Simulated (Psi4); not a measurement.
Torsional profile of C11H9N, SMILES c1cc(ccc1)-c1ccccn1. Scanned: dihedral C3–C4–C5–N10; all other coordinates were relaxed at GFN2-xTB. Points at φ and −φ are mirror images.

Geometry of the scan point at 0° (Å):
```
21

C     -3.4602     0.0206    -0.1219
C     -2.7292     0.8727    -0.9339
C     -1.3497     0.8637    -0.8845
C     -0.6682     0.0023    -0.0220
C      0.8027     0.0341    -0.0094
C      1.5823    -0.7841     0.8135
C      2.9606    -0.6831     0.7557
C      3.5357     0.2269    -0.1168
C      2.6829     0.9964    -0.8943
N      1.3710     0.9058    -0.8448
C     -1.4157    -0.8499     0.7897
C     -2.7974    -0.8386     0.7380
H     -4.5397     0.0253    -0.1582
H     -3.2391     1.5459    -1.6076
H     -0.7686     1.5216    -1.5109
H      1.1286    -1.4900     1.4901
H      3.5789    -1.3082     1.3848
H      4.6063     0.3357    -0.1914
H      3.0707     1.7254    -1.5954
H     -0.9298    -1.5315     1.4707
H     -3.3610    -1.5058     1.3742
```

Calculation: Psi4 with PBE-D3(BJ)/def2-SVP // GFN2-xTB.

Scanned values (°): -150, -120, -90, -60, -30, 0, 30, 60, 90, 120, 150, 180.

### Question
Locate the minima and the barriers on this grid.

### Answer
Lower than their neighbours: 0° (0.000 eV), 180° (0.000 eV). Higher than their neighbours: -90° (0.257 eV), 90° (0.257 eV). The whole profile spans 0.257 eV.
